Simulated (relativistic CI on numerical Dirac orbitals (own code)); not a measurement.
Electric-dipole transitions in Bh2+

Calculated at this level of theory: Dirac-Coulomb-Breit CI, separate exchange-only KLI orbitals for each configuration, a model potential for QED, valence Slater integrals scaled by 0.85, P86 correlation energy added to each configuration (own radial code, finite nucleus).

Configuration list (outside the closed core [Rn] 5f14): 6d⁴7s, 6d³7s², 6d⁵, 6d⁴7p, 6d²7s²7p, 6d³7s7p, 6d⁴7d, 6d³7s6f, 6d⁴7f, 6d⁴8s, 6d²7s²6f, 6d³7s8s, 6d³7s8p, 6d³7s7d, 6d²7s²7f, 6d⁴8p, 6d⁴6f, 6d³7s9s, 6d³7s8d, 6d³7p7d, 6d⁴9s, 6d³7s9p, 6d³7s5g, 6d²7s7p7d, 6d⁴8d, 6d³7s10s, 6d⁴9p, 6d²7s7p², 6d7s²7p², 6d²7p³, 6d7s7p³, 6d²7p²7d, 6d7s6f7p², 6d²7s²7d, 6d7s²7p7d, 6d7s²6f7d, 6d³7p², 6d²6f7p², 6d²7s²8s, 6d7s²7p8s, 6d7s²6f8s. Double excitations out of closed p, d and f shells are left out; levels of such configurations are missing from the list, as are those of other unlisted configurations, and high levels can miss mixing partners.

```csv
λ vac (nm),Lower,Upper,A (s⁻¹),gf,Branching (%)
114.26,6d⁴7s ⁶D3/2 [2],6d⁴7p ⁶D°5/2 [221],5.58e+08,6.55e-01,38.7
119.74,6d⁴7s ⁴H11/2 [21],6d³7s7p ⁴G°11/2 [343],8.68e+08,2.24e+00,37.8
120.38,6d⁴7s ⁶D5/2 [4],6d³7s7p ⁴G°7/2 [220],8.32e+08,1.45e+00,48.3
121.98,6d³7s² ²G9/2 [17],6d³7s7p ²H°11/2 [304],1.18e+09,3.16e+00,76.1
122.80,6d³7s² ²G9/2 [17],6d⁴7p ²I°11/2 [299],6.66e+08,1.81e+00,34.4
123.04,6d⁴7s ⁴H13/2 [31],6d³7s7p ⁴H°13/2 [352],1.13e+09,3.58e+00,63.1
123.44,6d³7s² ²G9/2 [17],6d³7s7p ⁴F°9/2 [297],1.02e+09,2.33e+00,55.5
123.73,6d³7s² ⁴F7/2 [11],6d³7s7p ⁶D°9/2 [273],5.88e+08,1.35e+00,41.0
123.85,6d⁴7s ⁶D7/2 [5],6d⁴7p ⁴G°9/2 [224],1.17e+09,2.70e+00,75.1
124.05,6d⁴7s ⁶D9/2 [8],6d⁴7p ⁴G°11/2 [236],5.43e+08,1.50e+00,49.4
125.74,6d³7s² ⁴F3/2 [3],6d³7s7p ⁴G°5/2 [193],1.11e+09,1.58e+00,73.3
126.01,6d³7s² ⁴F7/2 [11],6d³7s7p ⁴D°5/2 [263],1.07e+09,1.53e+00,52.2
126.23,6d⁴7s ⁶D9/2 [8],6d⁴7p ⁴G°11/2 [225],1.16e+09,3.34e+00,82.0
126.38,6d⁴7s ⁴H11/2 [21],6d⁴7p ⁴H°13/2 [315],6.20e+08,2.08e+00,50.4
131.50,6d⁴7s ⁴H13/2 [31],6d⁴7p ⁴I°15/2 [319],1.41e+09,5.84e+00,98.3
140.24,6d⁴7s ⁴H13/2 [31],6d³7s7p ⁴G°11/2 [286],1.14e+09,4.02e+00,55.7
144.62,6d⁴7s ⁶D7/2 [5],6d³7s7p ⁶D°5/2 [167],8.52e+08,1.60e+00,69.2
144.91,6d⁴7s ⁶D9/2 [8],6d³7s7p ⁶D°7/2 [174],7.91e+08,1.99e+00,66.7
145.46,6d⁵ ⁴G11/2 [33],6d³7s7p ⁴G°9/2 [280],9.33e+08,2.96e+00,36.8
164.26,6d⁴7s ⁶D1/2 [1],6d³7s7p ⁶F°1/2 [102],8.28e+08,6.70e-01,97.1
```

Terms are leading LS components. Brackets give the number of a level in order of energy, since labels repeat. The list gives strong lines, with weight on those to low levels, without lines whose two gauges differ by over a factor of 2.5, among the lowest 400 of 10030 levels, so that lines to higher ones, which can be the strongest, are missing, and without lines across small gaps between configurations, and without 3 lines that miss the measured interval by over 3.5 %, start from a term whose rates miss tabulated ones by over 60 %, have gauges far apart or, lacking measured levels, span too small a gap for the errors found; lines with a level outside our table were not tested and can miss by more. Levels whose partners in the same complex of configurations lie outside the list can be far off, and so can their lines. Rates are taken at the computed energies, electric ones in the length gauge.

For a near-neutral ion this model can misplace configurations by up to about 10,000 cm⁻¹ (more where the count of f electrons changes) and terms by 10 to 25 % of their spread. Rates follow the energies as ν³ (E1, M1) or ν⁵ (E2), so they and the lifetimes can be off by large factors. The fine structure of a lone outer electron comes out too small, for d and f at times inverted, and misplaced configurations move strength between like terms.

LS names give the leading component of a level, which can be under half, so a name can repeat, a term be missing and a line seem to break the LS rules.

Time and hardware: the calculation behind this took 20 s on one thread of AMD EPYC 7R43 (Zen 3). The host was shared, so the time is rough.
